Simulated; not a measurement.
The berkelium ion Bk2+, 95 electrons, occupied as [Rn] 5f7 7s2 (not the ground configuration). All-electron calculation, Dirac Kohn-Sham, PBE, spin-unpolarised, spherical densities, finite nucleus; open shells are shared between the two j in proportion to 2j + 1; Fermi nuclear charge, rms radius 5.82 fm (estimated from 0.836 A^(1/3) + 0.57 fm). Program: a radial shooting solver on a logarithmic mesh with Libxc functionals.

Normalised radial functions P(r) = r R(r) (large component), r in bohr:

| r | 5d5/2 | 5f5/2 | 7s1/2 |
|---|---|---|---|
| 0.002892 | 0.0004 | 0.0000 | 0.0534 |
| 0.003951 | 0.0010 | 0.0000 | 0.0570 |
| 0.005398 | 0.0023 | 0.0000 | 0.0563 |
| 0.007374 | 0.0054 | 0.0001 | 0.0486 |
| 0.01007 | 0.0123 | 0.0002 | 0.0309 |
| 0.01376 | 0.0272 | 0.0007 | 0.0016 |
| 0.0188 | 0.0576 | 0.0020 | -0.0366 |
| 0.02569 | 0.1151 | 0.0056 | -0.0723 |
| 0.03509 | 0.2125 | 0.0150 | -0.0841 |
| 0.04794 | 0.3500 | 0.0380 | -0.0482 |
| 0.06549 | 0.4879 | 0.0884 | 0.0354 |
| 0.08948 | 0.5166 | 0.1841 | 0.1119 |
| 0.1222 | 0.2876 | 0.3299 | 0.0870 |
| 0.167 | -0.2209 | 0.4832 | -0.0592 |
| 0.2281 | -0.6925 | 0.5271 | -0.1638 |
| 0.3117 | -0.5922 | 0.3202 | -0.0349 |
| 0.4292 | 0.2413 | -0.1718 | 0.2029 |
| 0.5864 | 1.1096 | -0.7151 | 0.1534 |
| 0.8011 | 1.2772 | -1.0120 | -0.1904 |
| 1.094 | 0.8090 | -0.9439 | -0.3511 |
| 1.495 | 0.3048 | -0.6548 | -0.0430 |
| 2.043 | 0.0651 | -0.3465 | 0.4530 |
| 2.791 | 0.0069 | -0.1371 | 0.6822 |
| 3.812 | 0.0003 | -0.0376 | 0.5171 |
| 5.208 | 0.0000 | -0.0061 | 0.2167 |
| 7.115 | 0.0000 | -0.0005 | 0.0454 |
| 9.72 | 0.0000 | 0.0000 | 0.0039 |

5d5/2: eigenvalue -143.91 eV, 2 radial nodes at r = 0.148, 0.398 bohr, <r> = 0.798 bohr, 90 % of the charge inside 1.16 bohr. 5f5/2: eigenvalue -30.048 eV, 1 radial node at r = 0.389 bohr, <r> = 1.11 bohr, 90 % of the charge inside 1.75 bohr. 7s1/2: eigenvalue -18.546 eV, 6 radial nodes at r = 0.0140, 0.0581, 0.150, 0.326, 0.682, 1.54 bohr, <r> = 3.10 bohr, 90 % of the charge inside 4.40 bohr.

Cost: the run behind this took 0.21 s on one thread (processor not recorded).
